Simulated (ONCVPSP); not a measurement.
**Transferability test, ONCV potential for Cm (Z = 96)**

```json
{"Element": "Cm (Z = 96)", "Generator": "ONCVPSP 4.0.1", "Type": "optimised norm-conserving Vanderbilt (ONCV)", "Functional": "PBEsol", "Relativity": "fully relativistic", "Frozen core": "[Xe] 4f14 5d10", "Valence charge": "18", "Reference configuration": "5f7 6s2 6p6 6d1 7s2", "Partial waves": "6s+7s: rc 2.50 bohr, ncon 4, nbas 8, qcut 4.3 1/bohr, 2 projectors; 6p: rc 2.90 bohr, ncon 5, nbas 10, qcut 4.9 1/bohr, 1 projector; 6d: rc 3.40 bohr, ncon 5, nbas 9, qcut 3.7 1/bohr, 2 projectors, debl 1.7 Ha; 5f: rc 1.10 bohr, ncon 4, nbas 8, qcut 9.8 1/bohr, 2 projectors, debl 0.6 Ha", "Local potential": "polynomial inside 0.80 bohr (lpopt 5, dvloc0 1 Ha)", "Core correction": "none"}
```

Open shells are filled in proportion to 2j + 1.

Energies are relative to the spin-unpolarised reference configuration 5f7 6s2 6p6 6d1 7s2; without spin polarisation the order of configurations can differ from experiment. Not all tests gave a result: 1 of 4 tests not solved or not reliable.

```
valence configuration  charge  ΔE all-electron (eV)  error AE − PS (meV)
  5f7 6s2 6p6 6d1 7s1      +1                 7.189                 -0.4
  5f7 6s2 6p6 6d1 7s0      +2                20.003                 -2.9
  5f7 6s2 6p6 6d0 7s2      +1                 5.260                 -4.8
```

Levels in the configuration 5f7 6s2 6p6 6d1 7s1:

```
   level  all-electron (eV)  pseudo (eV)
5f j=7/2            -12.449      -12.471
5f j=5/2            -13.848      -13.863
6s j=1/2            -62.216      -62.225
6p j=3/2            -29.591      -29.585
6p j=1/2            -41.517      -41.517
6d j=5/2             -7.604       -7.600
6d j=3/2             -8.306       -8.302
7s j=1/2             -9.921       -9.922
```

Note: ghosts flagged at negative energy: s at -564.1 eV, p3/2 at -396.7 eV, d5/2 at -95.6 eV, p1/2 at -343.7 eV, d3/2 at -33.2 eV; GHOST(+) flagged for s at 19.8 eV, f7/2 at 192.2 eV. A true bound ghost makes a file unfit for plane-wave use.

The ONCVPSP run behind this needed 10 s of wall time on one thread (processor not recorded).
